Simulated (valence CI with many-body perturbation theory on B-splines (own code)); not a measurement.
E1 transitions of Hs⁹⁴⁺

Level of theory: valence CI with perturbative core correlation (CI+MBPT): four valence electrons over a frozen Dirac-Fock core [Ne], a basis of 11 s, 11 p, 10 d, 8 f, 5 g, 2 h functions for each j, with the one-electron correlation potential Σ1 (screened to all orders), the two-electron term Σ2, the three-electron term Σ3, Breit, model QED; selected single and double excitations, second order for the rest, scaled by the run's own slope (own B-spline code, finite nucleus).

The last digits are not significant, and no measured levels were compared; by estimate large intervals hold to a few tenths of a per cent, small ones and those within an open d or f shell to about a per cent. Among the levels kept, up to 690 cm⁻¹ of a level comes from second order outside the variational space, and about a tenth of that is noise between levels of different J, which matters for small intervals.

Lines 201 to 250 of 522 in falling wavelength, among levels below 70394 × 10³ cm⁻¹, chosen from the strongest by gf and those to the six lowest levels. Wavelengths and rates use the calculated energies. Electric multipoles are in the length gauge, E1 and E2 with the static RPA response of the core. Weak lines are less certain than strong ones. Lines between different terms over intervals too small for the method are left out, as are lines whose strength nearly cancels. Where a level lies close to another of its J and parity, the split of strength between their lines is uncertain. The highest levels of a list are the least certain.

Levels are named by their leading jj configuration (3d3/2^4 stands for four electrons in 3d with j = 3/2), which in mixed levels can hold well under half, so a name can repeat and another be missing. Letters in brackets count levels of one name in rising energy.

| λ vac (nm) | Upper | Lower | A (s⁻¹) | S (a.u.) |
| --- | --- | --- | --- | --- |
| 0.4502 | (3s 3p1/2 3d3/2 3d5/2) J=4 [a] | (3s 3p1/2^2 3d5/2) J=3 | 9.57e+12 | 3.88e-03 |
| 0.4501 | (3s 3p1/2 3p3/2 3d5/2) J=2 [b] | (3s^2 3p1/2 3d5/2) J=3 | 1.28e+13 | 2.88e-03 |
| 0.4501 | (3p1/2 3p3/2^2 3d3/2) J=4 | (3s 3p1/2 3p3/2 3d3/2) J=3 [b] | 8.47e+13 | 3.43e-02 |
| 0.4498 | (3s 3p3/2^2 3d3/2) J=1 [b] | (3s^2 3p3/2 3d3/2) J=1 | 1.16e+13 | 1.56e-03 |
| 0.4498 | (3s 3p3/2 3d3/2^2) J=3 [b] | (3s 3p1/2 3p3/2 3d3/2) J=2 [e] | 7.50e+13 | 2.36e-02 |
| 0.4497 | (3s 3p1/2 3p3/2 3d3/2) J=2 [e] | (3s^2 3p1/2 3d3/2) J=1 | 3.64e+13 | 8.18e-03 |
| 0.4497 | (3s 3p3/2^2 3d3/2) J=1 [b] | (3s^2 3p3/2 3d3/2) J=0 | 2.50e+13 | 3.37e-03 |
| 0.4497 | (3p1/2 3p3/2^2 3d3/2) J=1 [a] | (3s 3p1/2 3p3/2 3d3/2) J=2 [c] | 1.88e+13 | 2.54e-03 |
| 0.4496 | (3s 3p3/2^2 3d3/2) J=2 [a] | (3s 3p1/2 3p3/2^2) J=2 [b] | 3.44e+13 | 7.72e-03 |
| 0.4496 | (3p1/2^2 3p3/2 3d5/2) J=2 | (3s 3p1/2^2 3d5/2) J=2 | 1.40e+13 | 3.13e-03 |
| 0.4496 | (3s 3p3/2^2 3d5/2) J=2 [a] | (3s^2 3p3/2 3d5/2) J=3 | 2.09e+13 | 4.68e-03 |
| 0.4496 | (3s 3p3/2 3d3/2^2) J=2 [d] | (3s 3p1/2 3p3/2 3d3/2) J=2 [f] | 3.79e+13 | 8.51e-03 |
| 0.4495 | (3s 3p3/2 3d3/2^2) J=2 [b] | (3s 3p1/2 3p3/2 3d3/2) J=1 [d] | 1.31e+13 | 2.94e-03 |
| 0.4495 | (3s 3p3/2 3d3/2^2) J=1 [b] | (3s 3p1/2 3p3/2 3d3/2) J=2 [f] | 2.71e+13 | 3.64e-03 |
| 0.4494 | (3s 3p1/2 3p3/2 3d3/2) J=2 [b] | (3s^2 3p1/2 3d3/2) J=2 | 1.43e+12 | 3.21e-04 |
| 0.4494 | (3p1/2 3p3/2^3) J=1 | (3s 3p1/2 3p3/2^2) J=1 [b] | 2.50e+13 | 3.37e-03 |
| 0.4494 | (3s 3p3/2^2 3d5/2) J=3 [b] | (3s^2 3p3/2 3d5/2) J=3 | 5.50e+12 | 1.72e-03 |
| 0.4493 | (3s 3p3/2^2 3d5/2) J=1 [a] | (3s^2 3p3/2 3d5/2) J=2 | 5.88e+13 | 7.90e-03 |
| 0.4491 | (3s 3p3/2 3d3/2^2) J=3 [a] | (3s 3p1/2 3p3/2 3d3/2) J=2 [d] | 7.84e+12 | 2.45e-03 |
| 0.4490 | (3p1/2 3p3/2 3d3/2^2) J=1 [a] | (3p1/2^2 3p3/2 3d3/2) J=1 | 1.18e+13 | 1.58e-03 |
| 0.4490 | (3s 3p3/2^2 3d5/2) J=3 [a] | (3s^2 3p3/2 3d5/2) J=2 | 4.96e+13 | 1.55e-02 |
| 0.4489 | (3s 3p1/2 3p3/2 3d5/2) J=3 [c] | (3s^2 3p1/2 3d5/2) J=3 | 4.34e+12 | 1.36e-03 |
| 0.4488 | (3s 3p1/2 3p3/2 3d3/2) J=2 [b] | (3s 3p1/2^2 3p3/2) J=1 | 2.20e+13 | 4.90e-03 |
| 0.4488 | (3s 3p1/2 3p3/2 3d3/2) J=3 [a] | (3s 3p1/2^2 3p3/2) J=2 | 1.83e+12 | 5.73e-04 |
| 0.4486 | (3p1/2 3p3/2 3d3/2^2) J=2 [a] | (3s 3p1/2 3d3/2^2) J=3 | 7.15e+12 | 1.59e-03 |
| 0.4485 | (3s 3p1/2 3p3/2 3d5/2) J=4 [c] | (3s^2 3p1/2 3d5/2) J=3 | 2.80e+13 | 1.12e-02 |
| 0.4484 | (3s 3p3/2^2 3d5/2) J=2 [b] | (3s^2 3p3/2 3d5/2) J=1 | 4.78e+13 | 1.06e-02 |
| 0.4484 | (3p1/2 3p3/2^2 3d3/2) J=1 [b] | (3s 3p1/2 3p3/2 3d3/2) J=2 [e] | 3.37e+13 | 4.49e-03 |
| 0.4483 | (3s 3p1/2 3p3/2 3d3/2) J=1 [d] | (3s^2 3p1/2 3d3/2) J=1 | 1.34e+13 | 1.79e-03 |
| 0.4483 | (3s 3p3/2^2 3d3/2) J=1 [a] | (3s 3p1/2 3p3/2^2) J=1 [a] | 1.86e+13 | 2.48e-03 |
| 0.4483 | (3s 3p3/2 3d3/2^2) J=2 [a] | (3s 3p1/2 3p3/2 3d3/2) J=1 [b] | 1.05e+13 | 2.33e-03 |
| 0.4483 | (3s 3p1/2 3p3/2^2) J=0 | (3s^2 3p1/2 3p3/2) J=1 | 1.78e+13 | 7.92e-04 |
| 0.4482 | (3s 3p1/2 3p3/2 3d5/2) J=3 [c] | (3s^2 3p1/2 3d5/2) J=2 | 4.63e+13 | 1.44e-02 |
| 0.4481 | (3s 3p3/2^2 3d5/2) J=4 [b] | (3s^2 3p3/2 3d5/2) J=3 | 5.31e+13 | 2.12e-02 |
| 0.4481 | (3s 3p3/2 3d3/2^2) J=3 [c] | (3s 3p1/2 3p3/2 3d3/2) J=2 [f] | 2.48e+14 | 7.73e-02 |
| 0.4480 | (3s 3p1/2 3d3/2 3d5/2) J=4 [b] | (3s 3p1/2^2 3d5/2) J=3 | 7.84e+12 | 3.13e-03 |
| 0.4477 | (3p1/2 3p3/2 3d3/2^2) J=1 [a] | (3p1/2^2 3p3/2 3d3/2) J=2 | 2.75e+13 | 3.65e-03 |
| 0.4477 | (3s 3p3/2^3) J=2 | (3s^2 3p3/2^2) J=2 | 9.30e+13 | 2.06e-02 |
| 0.4475 | (3s 3p3/2 3d3/2^2) J=1 [c] | (3s^2 3d3/2^2) J=0 [b] | 1.73e+14 | 2.29e-02 |
| 0.4473 | (3s 3p3/2^2 3d3/2) J=1 [a] | (3s 3p1/2 3p3/2^2) J=2 [b] | 2.20e+13 | 2.92e-03 |
| 0.4472 | (3s 3p1/2 3p3/2^2) J=2 [b] | (3s^2 3p1/2 3p3/2) J=2 | 3.22e+13 | 7.11e-03 |
| 0.4472 | (3p1/2 3p3/2^2 3d3/2) J=3 | (3s 3p1/2 3p3/2 3d3/2) J=2 [c] | 5.70e+13 | 1.76e-02 |
| 0.4471 | (3s 3p3/2^2 3d3/2) J=3 [b] | (3s^2 3p3/2 3d3/2) J=2 | 9.57e+13 | 2.95e-02 |
| 0.4470 | (3s 3p1/2 3p3/2 3d3/2) J=2 [c] | (3s^2 3p1/2 3d3/2) J=2 | 2.57e+13 | 5.66e-03 |
| 0.4470 | (3p1/2^2 3p3/2 3d5/2) J=3 | (3s 3p1/2^2 3d5/2) J=2 | 7.29e+12 | 2.25e-03 |
| 0.4470 | (3p1/2 3p3/2^2 3d3/2) J=1 [c] | (3s 3p1/2 3p3/2 3d3/2) J=1 [d] | 2.52e+13 | 3.34e-03 |
| 0.4469 | (3s 3p1/2 3p3/2 3d5/2) J=1 [b] | (3s^2 3p1/2 3d5/2) J=2 | 2.21e+13 | 2.92e-03 |
| 0.4467 | (3p1/2 3p3/2^2 3d3/2) J=2 [b] | (3s 3p1/2 3p3/2 3d3/2) J=1 [c] | 3.90e+13 | 8.58e-03 |
| 0.4466 | (3s 3p1/2^2 3p3/2) J=1 | (3s^2 3p1/2^2) J=0 | 1.36e+13 | 1.79e-03 |
| 0.4466 | (3p1/2 3p3/2 3d3/2^2) J=3 | (3p1/2^2 3p3/2 3d3/2) J=2 | 4.54e+13 | 1.40e-02 |

Cost: the calculation behind this took 2.4 min on one thread of Arm Neoverse V1. The host was shared with other jobs, which can slow a run.
